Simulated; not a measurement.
Calculated with an electronic-structure code (gas phase, PBE0-D4/def2-TZVP geometries, no zero-point term in ΔE). CCSD(T)/CBS adds triple-zeta CCSD(T) − MP2 to the extrapolated MP2 energy (def2 sets, frozen cores). This one scheme is used for every species. DFT in def2-TZVPP. B3LYP here is the variant with VWN-RPA as its local correlation; programs differ in this. def2 core potentials past Kr. For Sn outer-core shells are correlated without core-valence functions, which leaves a few kJ/mol of doubt a bond. One conformer a species, not always the lowest.

`OB[SiH3]` + `[CH3][SnH3]` → `[SiH3]B[CH2][SnH3]` + H₂O  (formal exchange of groups at a B–O bond)

`OB[SiH3]`:

Cartesian coordinates in Å:
```
O -1.201 1.262 0.571
B 0.040 0.809 0.291
Si 0.276 -1.076 -0.416
H -1.217 2.166 0.900
H 0.985 1.537 0.467
H 1.168 -1.845 0.499
H 0.953 -1.030 -1.745
H -1.003 -1.823 -0.566
```

`[CH3][SnH3]`:

Z-matrix (Å, degrees):
```
C
Sn 1 2.140
H 1 1.090 2 110.0
H 1 1.090 2 110.0 3 -120.0
H 1 1.090 2 110.0 3 120.0
H 2 1.709 1 110.1 3 -59.7
H 2 1.709 1 110.1 3 -179.7
H 2 1.709 1 110.1 3 60.3
```

`[SiH3]B[CH2][SnH3]`:

Z-matrix (Å, degrees):
```
Sn
B 1 2.725
C 1 2.219 2 33.7
H 1 1.702 2 117.9 3 77.8
H 1 1.702 2 122.6 3 -68.9
H 1 1.705 2 79.3 3 -175.4
Si 2 2.017 1 108.4 3 116.9
H 2 1.202 1 103.4 3 -115.9
H 3 1.090 1 102.9 2 -121.6
H 3 1.090 1 103.0 2 121.3
H 7 1.490 2 113.4 1 78.7
H 7 1.493 2 109.0 1 -162.0
H 7 1.494 2 112.3 1 -43.5
```

H₂O:

Z-matrix (Å, degrees):
```
O
H 1 0.960
H 1 0.960 2 105.1
```

| level | ΔE (kJ/mol) | difference from CCSD(T)/CBS |
| --- | --- | --- |
| LDA (SPW92) | 95.1 | 5.8 |
| r2SCAN-D4 | 98.0 | 8.7 |
| CAM-B3LYP-D4 | 111.0 | 21.7 |
| revPBE | 105.0 | 15.7 |
| BLYP | 119.0 | 29.7 |
| r2SCAN | 100.3 | 11.0 |
| B3LYP | 116.5 | 27.2 |
| BHLYP | 117.7 | 28.4 |
| MP2/def2-SVP | 120.4 | 31.1 |
| CCSD(T)/def2-SVP | 123.3 | 34.0 |
| CCSD(T)/CBS | 89.3 | 0 |

Largest T1 diagnostic among the species: 0.014.

Leaving LDA and LC-ωPBE aside and taking each functional with its dispersion term where it has one, the values, not all of them listed here, spread over 21.5 kJ/mol, from revPBE-D4 to CAM-B3LYP-D4. LDA lies −6.1 kJ/mol from PBE without D4. In def2-TZVPP, CCSD(T) changes the Hartree–Fock value by −31.0 kJ/mol (the triples alone add −4.5 kJ/mol) and MP2 changes it by −37.0 kJ/mol.

CCSD(T)/CBS has its own doubt, a few kJ/mol and more with outer-core shells, so smaller differences from it don't rank the levels.

Wall-clock times of runs on species here (3 to 13 atoms): CCSD(T)/def2-SVP single point (4 runs), 0.15 to 9.5 s each; PBE-D4/def2-TZVPP single point (4 runs), 0.25 to 2.5 s each; CAM-B3LYP-D4/def2-TZVPP single point (4 runs), 0.25 to 5.5 s each; r2SCAN-D4/def2-TZVPP single point (4 runs), 0.45 to 3.8 s each; PBE0-D4/def2-TZVP relaxation (4 runs), 0.8 to 94 s each; PBE0-D4/def2-TZVP vibrational analysis (4 runs), 0.8 s to 3.9 min each. They ran on 2 to 4 threads of Arm Neoverse V1 or Intel Xeon Platinum 8488C (where recorded). Some hosts were shared with other jobs. The program was a development build.
